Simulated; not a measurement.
The numbers below are computed, except where a source is named.
Rn18+, configuration [Xe] 4f14 (the NIST ground configuration).

Level of theory: scalar-relativistic Kohn-Sham, SCAN, spin-polarised, spherical densities, finite nucleus; meta-GGA in the generalised Kohn-Sham scheme; Fermi nuclear charge, rms radius 5.6915 fm (a radial shooting solver on a logarithmic mesh with Libxc functionals).

Energy parts (hartree):
| part | energy |
|---|---|
| total | -23441.1933 |
| kinetic | 26878.8818 |
| electron-nucleus | -57826.6641 |
| Hartree | 7913.0058 |
| exchange-correlation | -406.4168 |

Orbitals (lengths in bohr, moments of r in powers of bohr; r(max) is where P^2 peaks):
orbital  occ.  eigenvalue (hartree)  <1/r>    r(max)
1s          2             -3640.346  109.2  0.009125
2s          2             -675.9472  25.73   0.05338
2p          6             -575.4041  22.19   0.04490
3s          2             -176.9517  9.534    0.1505
3p          6             -148.3740  8.517    0.1517
3d         10             -120.9276  7.952    0.1239
4s          2             -52.97522  4.134    0.3370
4p          6             -43.54511  3.699    0.3567
4d         10             -33.14071  3.343    0.3608
4f         14             -21.84248  2.995    0.3188
5s          2             -20.49712  1.888    0.7032
5p          6             -17.45113  1.692    0.7696

The highest occupied level is 5p at -474.87 eV. Summed over all electrons, <r^2> = 11.70 bohr^2, which gives a Langevin (diamagnetic) susceptibility term of -9.27 x 10^-6 cm^3/mol. For comparison, the ionisation energy in NIST's Atomic Spectra Database is 488 eV (theoretical). In exact Kohn-Sham theory the highest level is minus the ionisation energy, but local and semilocal functionals leave it too shallow, through self-interaction and a potential that decays too fast; potentials with the right tail come closer. The density falls to 0.001 e/bohr^3 at r = 1.79 bohr.

Beside tabulated values, note that scalar-relativistic runs lack spin-orbit coupling.

Empty levels of this run are not shown, since the potential may be unsettled where no density lies.

Time and hardware: the calculation behind this took 0.28 s of wall time on one thread (processor not recorded).
